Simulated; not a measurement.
The numbers below are computed, except where a source is named.
Q: The mean radii <r> (bohr) of the occupied orbitals of an atom or ion are listed with their occupations. Level of theory: scalar-relativistic Kohn-Sham, r2SCAN, spin-polarised, spherical densities, finite nucleus; meta-GGA in the generalised Kohn-Sham scheme; Fermi nuclear charge, rms radius of each element as measured or else 0.836 A^(1/3) + 0.57 fm (a radial shooting solver on a logarithmic mesh with Libxc functionals).

| orbital | occ. | <r> |
|---|---|---|
| 1s up | 1 | 0.01048 |
| 1s down | 1 | 0.01047 |
| 2s up | 1 | 0.04293 |
| 2s down | 1 | 0.04296 |
| 2p up | 1 | 0.04189 |

Name the element and its charge. Open shells, if any, are filled with parallel spins first.

A: Z = 108, hassium, charge +103: Hs103+ in [He] 2s2 2p1. The 1s radius gives Z: for a bare nucleus <r> = (2 gamma + 1)/(2Z) with gamma = sqrt(1 - (Z/c)^2), 0.01033 bohr for Z = 108, and screening makes it slightly larger (0.01048 here). The occupations add up to 5, and the charge is Z minus that.

The calculation behind this took 0.11 s (wall time) on one thread (processor not recorded).
